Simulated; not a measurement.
Gas-phase electronic energies from the program, PBE0-D4/def2-TZVP geometries. CBS: MP2 limit from def2 TZ/QZ plus the TZ coupled-cluster correction, frozen cores. DFT in def2-TZVPP. For Ge outer-core shells are correlated without core-valence functions, which leaves a few kJ/mol of doubt a bond. Scalar relativity is left out up to krypton. Each species was taken in one conformer, which may not be the lowest.

Reaction (cleavage of the Si–Si bond): `O[SiH2][SiH2]CF` + `[NH2][GeH2][OH]` → `O[SiH2][NH][GeH2][OH]` + `FC[SiH3]`

(1) Is it downhill or uphill in electronic energy at CCSD(T)/CBS, and by how much? (Best estimate.)

(2) What do these levels give: PBE-D4, PBE0-D4, ωB97X-V, ωB97M-V, B2PLYP, PBE, r2SCAN, HF/def2-TZVPP, HF/def2-QZVPP, SCS-MP2/def2-QZVPP, HF/CBS(def2), MP2/CBS(def2)? (An estimate is asked.)

Largest T1 diagnostic among the species: 0.012.

Results:

(1) Computed: Downhill: ΔE = -1.03 eV.

(2) Computed: PBE-D4 -0.81, PBE0-D4 -0.88, ωB97X-V -0.99, ωB97M-V -1.07, B2PLYP -1.02, PBE -0.77, r2SCAN -0.95, HF/def2-TZVPP -1.10, HF/def2-QZVPP -1.10, SCS-MP2/def2-QZVPP -1.10, HF/CBS(def2) -1.10, MP2/CBS(def2) -1.11 eV.

The D4 term adds −0.06 eV with B3LYP and −0.03 eV with PBE0; it sums over pairs of atoms, weighted by their polarisabilities, and B3LYP, whose exchange is more repulsive, gets the larger term. From PBE to PBE0 (25 % exact exchange), in def2-TZVPP and without D4, ΔE moves by −0.08 eV.

B3LYP here is the variant with VWN-RPA as its local correlation; programs differ in this.

Wall times of runs on species here (8 to 12 atoms): PBE-D4/def2-TZVPP single point (4 runs), 2 to 3.1 s each on 2 to 4 threads, plus one NVIDIA H100 GPU for one of the runs; PBE0-D4/def2-TZVP vibrational analysis (2 runs), 55 to 89 s each on 2 threads. They ran on various AMD EPYC and Arm Neoverse processors. The hosts and some GPUs were shared with other jobs. The program was a development build.
